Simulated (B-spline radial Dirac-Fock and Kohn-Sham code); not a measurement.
Subshell photoionisation cross sections of Cm³⁺ against photon energy

System: the Cm³⁺ ion, 1s2 2s2 2p6 3s2 3p6 3d10 4s2 4p6 4d10 4f14 5s2 5p6 5d10 5f7 6s2 6p6.

Input of the calculation (task.json; shells as n, l, electrons):

```json
{"items": [{
  "Z": 96,
  "q": 3,
  "cfg": [[1, 0, 2], [2, 0, 2], [2, 1, 6], [3, 0, 2], [3, 1, 6], [3, 2, 10], [4, 0, 2], [4, 1, 6], [4, 2, 10], [4, 3, 14], [5, 0, 2], [5, 1, 6], [5, 2, 10], [5, 3, 7], [6, 0, 2], [6, 1, 6]],
  "A": 247,
  "rrms": 5.8153,
  "do": ["binding", "quiet", "photo", "scan"],
  "hv": [32.7, 70.4, 80, 312.0, 400, 1790.0, 2000, 4920.0, 8047.8, 9251.7, 40000, 62100.0, 97400.0, 100000, 110000.0, 200000]
}]}
```

Launch: `python xray_run.py task.json out`

Level of theory: Dirac-Hartree-Slater photoionisation with all multipoles and Dirac-Fock thresholds; an atomic code on a B-spline grid. Values are in kb per electron; a dash marks an energy below the computed threshold. Values for outer subshells far above threshold carry numerical ripple of a few per cent.

```csv
hν (eV),2s,3d3/2,5s,5p1/2,6p3/2
70.4,–,–,–,–,212
80,–,–,–,–,144
312,–,–,–,–,12.6
400,–,–,–,31.7,9.57
1790,–,–,4.14,3.79,1.13
2000,–,–,3.52,3.35,0.938
4920,–,26.6,0.839,0.998,0.190
8047.8,–,6.58,0.365,0.445,0.0705
9251.7,–,4.32,0.283,0.345,0.0524
40000,0.834,0.0317,0.0157,0.0149,0.00142
62100,0.339,0.00640,0.00602,0.00497,0.000414
97400,0.125,0.00122,0.00215,0.00153,0.000110
100000,0.118,0.00111,0.00202,0.00143,0.000102
110000,0.0946,0.000778,0.00162,0.00111,7.68e-05
200000,0.0230,8.86e-05,0.000390,0.000223,1.27e-05
```

At 200000 eV the multipoles beyond E1 give 26.6 % of 2s, 72.2 % of 3d3/2, 28.0 % of 5s, 46.5 % of 5p1/2, 51.3 % of 6p3/2.
